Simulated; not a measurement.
The numbers below are computed, except where a source is named.
All-electron atom: Cm in [Rn] 5f(up 6.5, down 0.5) 6d(up 0.5, down 0.5) 7s2 (fractional occupations, a model configuration).

Code: a radial shooting solver on a logarithmic mesh with Libxc functionals. Model: scalar-relativistic Kohn-Sham, PBEsol, spin-polarised, spherical densities, finite nucleus; Fermi nuclear charge, rms radius 5.8153 fm.

Energy parts (eV):
total: -848778.65
kinetic: 1015519.37
electron-nucleus: -2164402.58
Hartree: 313779.63
exchange-correlation: -13675.06

Orbitals (lengths in bohr, moments of r in powers of bohr; r(max) is where P^2 peaks; r(90%) holds 90 % of the orbital's charge):
orbital  occ.  eigenvalue (eV)   <1/r>    r(max)  r(90%)      <r>
1s up       1        -128661.4   132.5  0.007513  0.0238  0.01281
1s down     1        -128661.4   132.5  0.007513  0.0238  0.01281
2s up       1        -24462.08   31.28   0.04520  0.0841  0.05373
2s down     1        -24462.05   31.28   0.04520  0.0841  0.05373
2p up       3        -20022.78   25.51   0.03909  0.0830  0.05065
2p down     3        -20022.75   25.51   0.03909  0.0830  0.05065
3s up       1        -6264.050   11.49    0.1283   0.204   0.1387
3s down     1        -6263.347   11.49    0.1283   0.204   0.1387
3p up       3        -5043.732   9.877    0.1321   0.215   0.1439
3p down     3        -5042.995   9.878    0.1321   0.215   0.1439
3d up       5        -4049.955   9.117    0.1082   0.203   0.1312
3d down     5        -4049.370   9.118    0.1082   0.203   0.1312
4s up       1        -1637.882   5.029    0.2850   0.427   0.2990
4s down     1        -1637.406   5.028    0.2850   0.427   0.2990
4p up       3        -1239.703   4.375    0.3066   0.467   0.3238
4p down     3        -1239.289   4.375    0.3066   0.467   0.3238
4d up       5        -861.9370   3.951    0.3092   0.495   0.3352
4d down     5        -861.4782   3.951    0.3093   0.495   0.3351
4f up       7        -470.3542   3.613    0.2662   0.505   0.3276
4f down     7        -469.6559   3.613    0.2662   0.504   0.3275
5s up       1        -374.1297   2.300    0.5856   0.865   0.6139
5s down     1        -371.8775   2.307    0.5848   0.863   0.6126
5p up       3        -248.4445   1.971    0.6528   0.985   0.6932
5p down     3        -245.5531   1.979    0.6515   0.982   0.6913
5d up       5        -122.2993   1.649    0.7323    1.17   0.8056
5d down     5        -118.8441   1.655    0.7301    1.17   0.8034
5f up     6.5          -8.1811   1.098    0.9187    1.94    1.215
5f down   0.5          -4.8005   1.073    0.9175    2.07    1.267
6s up       1         -57.2680  0.9886     1.230    1.90    1.340
6s down     1         -53.9987  0.9776     1.235    1.93    1.353
6p up       3         -26.9852  0.7760     1.477    2.41    1.669
6p down     3         -24.6206  0.7583     1.493    2.47    1.703
6d up     0.5          -2.3747  0.4302     2.198    4.90    3.049
6d down   0.5          -1.6860  0.3892     2.339    5.54    3.394
7s up       1          -4.7016  0.3329     3.197    5.52    3.758
7s down     1          -4.3976  0.3206     3.309    5.71    3.888

The highest occupied level is 6d down at -1.686 eV. The spin density at the nucleus is 4.86 e/bohr^3 (1s 0.08, 2s -3.09, 3s -18.90, 4s 16.69, 5s -72.88, 6s 61.69, 7s 21.26).

Timing: the calculation behind this took 0.46 s of wall time on one thread (processor not recorded).
